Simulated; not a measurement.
`CO[SiH]1C=N1` → `NC1=C[SiH2]O1`  (isomerisation)

Isolated molecules relaxed with PBE0-D4/def2-TZVP; ΔE leaves out vibrations. CBS: MP2 limit from def2 TZ/QZ plus the TZ coupled-cluster correction, frozen cores. Functionals use def2-TZVPP. One conformer a species, not always the lowest.

Problem. Is it downhill or uphill in electronic energy at CCSD(T)/CBS, and by how much? (An estimate is asked.)

Solution. Computed: Downhill: ΔE = -16.2 kcal/mol.

Problem. What do these levels give: ωB97X-V, r2SCAN, HF/def2-QZVPP, MP2/def2-QZVPP, HF/CBS(def2), CCSD/CBS(def2)? (An estimate is asked.)

Solution. The calculation gave: ωB97X-V -18.0, r2SCAN -19.6, HF/def2-QZVPP -15.6, MP2/def2-QZVPP -17.8, HF/CBS(def2) -15.5, CCSD/CBS(def2) -16.3 kcal/mol.

Largest T1 diagnostic among the species: 0.013.

From PBE to PBE0 (25 % exact exchange), in def2-TZVPP and without D4, ΔE moves by −1.4 kcal/mol.

Wall-clock times of runs on species here (10 atoms): PBE0-D4/def2-TZVPP single point (2 runs), 2.6 to 2.9 s each; PBE0-D4/def2-TZVP vibrational analysis, 2.3 min. They ran on 4 threads of Arm Neoverse V1 or virtual AMD Turin. The hosts were shared with other jobs. The program was a development build.
